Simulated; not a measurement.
All-electron atom: Md+ in [Rn] 5f13 7s1 (the NIST ground configuration).

Calculated with a radial shooting solver on a logarithmic mesh with Libxc functionals: scalar-relativistic Kohn-Sham, XLYP, spin-polarised, spherical densities, point nucleus; open shells are filled with parallel spins first (spin-orbit coupling, left out, can overturn this in heavy ions).

Energy parts (hartree):
total: -35656.7908
kinetic: 44099.8642
electron-nucleus: -92253.4325
Hartree: 13061.0826
exchange-correlation: -564.3051

Orbitals (lengths in bohr, moments of r in powers of bohr):
orbital  occ.  eigenvalue (hartree)      <r>
1s up       1             -5391.828  0.01176
1s down     1             -5391.828  0.01176
2s up       1             -1046.298  0.04937
2s down     1             -1046.298  0.04937
2p up       3             -834.3733  0.04751
2p down     3             -834.3730  0.04751
3s up       1             -271.8602   0.1278
3s down     1             -271.8547   0.1278
3p up       3             -214.3521   0.1346
3p down     3             -214.3462   0.1346
3d up       5             -172.0932   0.1231
3d down     5             -172.0885   0.1231
4s up       1             -72.97856   0.2743
4s down     1             -72.97489   0.2743
4p up       3             -54.30483   0.3003
4p down     3             -54.30178   0.3003
4d up       5             -38.20303   0.3102
4d down     5             -38.19960   0.3102
4f up       7             -22.02306   0.2995
4f down     7             -22.01772   0.2995
5s up       1             -16.99252   0.5551
5s down     1             -16.97654   0.5549
5p up       3             -10.99471   0.6321
5p down     3             -10.97446   0.6319
5d up       5              -5.45773   0.7294
5d down     5              -5.43458   0.7292
5f up       7              -0.45598    1.085
5f down     6              -0.43337    1.088
6s up       1              -2.53854    1.226
6s down     1              -2.51847    1.227
6p up       3              -1.18511    1.585
6p down     3              -1.16851    1.585
6d up       0              -0.23363    3.055
6d down     0              -0.21902    3.077
7s up       1              -0.36874    3.422
7s down     0              -0.35452    3.445
7p up       0              -0.19712    4.853

The highest occupied level is 7s up at -10.034 eV. Spin moment in Bohr magnetons: 2. The density falls to 0.001 e/bohr^3 at r = 4.31 bohr. For comparison, the ionisation energy in NIST's Atomic Spectra Database is 12.4 eV (semi-empirical). In exact Kohn-Sham theory the highest level is minus the ionisation energy, but local and semilocal functionals leave it too shallow, through self-interaction and a potential that decays too fast; potentials with the right tail come closer. Summed over all electrons, <r^2> = 65.93 bohr^2, which gives a Langevin (diamagnetic) susceptibility term of -52.2 x 10^-6 cm^3/mol.

Run on one thread of a shared host, so times are rough (Arm Neoverse V2): 0.43 s of CPU time, 0.43 s wall, 16 iterations on 2686 mesh points.
